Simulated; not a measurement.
Hf3+, configuration [Xe] 4f14 5d1.

Calculated with a radial shooting solver on a logarithmic mesh with Libxc functionals: non-relativistic Kohn-Sham, r2SCAN, spin-unpolarised, spherical densities, point nucleus; meta-GGA in the generalised Kohn-Sham scheme; relativity is left out, which matters for an element this heavy.

Energy parts (eV):
total: -389773.05
kinetic: 389669.58
electron-nucleus: -926371.27
Hartree: 154899.27
exchange-correlation: -7970.63

Orbitals (lengths in bohr, moments of r in powers of bohr; r(90%) holds 90 % of the orbital's charge):
[
 {"orbital": "1s", "occ.": "2", "eigenvalue (eV)": "-60304.32", "<r^2>": "0.0005921", "r(90%)": "0.0374", "<1/r>": "71.45"},
 {"orbital": "2s", "occ.": "2", "eigenvalue (eV)": "-9892.479", "<r^2>": "0.009291", "r(90%)": "0.136", "<1/r>": "16.74"},
 {"orbital": "2p", "occ.": "6", "eigenvalue (eV)": "-9465.526", "<r^2>": "0.006881", "r(90%)": "0.122", "<1/r>": "16.76"},
 {"orbital": "3s", "occ.": "2", "eigenvalue (eV)": "-2262.813", "<r^2>": "0.05846", "r(90%)": "0.330", "<1/r>": "6.428"},
 {"orbital": "3p", "occ.": "6", "eigenvalue (eV)": "-2066.528", "<r^2>": "0.05424", "r(90%)": "0.323", "<1/r>": "6.367"},
 {"orbital": "3d", "occ.": "10", "eigenvalue (eV)": "-1701.563", "<r^2>": "0.04244", "r(90%)": "0.295", "<1/r>": "6.278"},
 {"orbital": "4s", "occ.": "2", "eigenvalue (eV)": "-468.9092", "<r^2>": "0.2903", "r(90%)": "0.727", "<1/r>": "2.754"},
 {"orbital": "4p", "occ.": "6", "eigenvalue (eV)": "-387.2468", "<r^2>": "0.3029", "r(90%)": "0.749", "<1/r>": "2.657"},
 {"orbital": "4d", "occ.": "10", "eigenvalue (eV)": "-239.5225", "<r^2>": "0.3351", "r(90%)": "0.806", "<1/r>": "2.451"},
 {"orbital": "4f", "occ.": "14", "eigenvalue (eV)": "-50.5745", "<r^2>": "0.5343", "r(90%)": "1.09", "<1/r>": "1.972"},
 {"orbital": "5s", "occ.": "2", "eigenvalue (eV)": "-83.8737", "<r^2>": "1.711", "r(90%)": "1.78", "<1/r>": "1.058"},
 {"orbital": "5p", "occ.": "6", "eigenvalue (eV)": "-61.0608", "<r^2>": "2.109", "r(90%)": "1.99", "<1/r>": "0.9471"},
 {"orbital": "5d", "occ.": "1", "eigenvalue (eV)": "-27.5360", "<r^2>": "4.082", "r(90%)": "2.86", "<1/r>": "0.6802"},
 {"orbital": "6s", "occ.": "0", "eigenvalue (eV)": "-22.8032", "<r^2>": "10.10", "r(90%)": "4.28", "<1/r>": "0.4220"},
 {"orbital": "6p", "occ.": "0", "eigenvalue (eV)": "-17.7381", "<r^2>": "13.69", "r(90%)": "4.99", "<1/r>": "0.3592"}
]

The highest occupied level is 5d at -27.536 eV. For comparison, the ionisation energy in NIST's Atomic Spectra Database is 33.37 eV (semi-empirical). In exact Kohn-Sham theory the highest level is minus the ionisation energy, but local and semilocal functionals leave it too shallow, through self-interaction and a potential that decays too fast; potentials with the right tail come closer. Virial ratio -V/T = 2.00027. The electron density at the nucleus is 2.669e+05 e/bohr^3.

Beside tabulated values, note that spin-unpolarised runs miss the spin-polarisation part of the exchange energy of open shells.

Time and hardware: the run behind this took 0.13 s of wall time on one thread (processor not recorded).
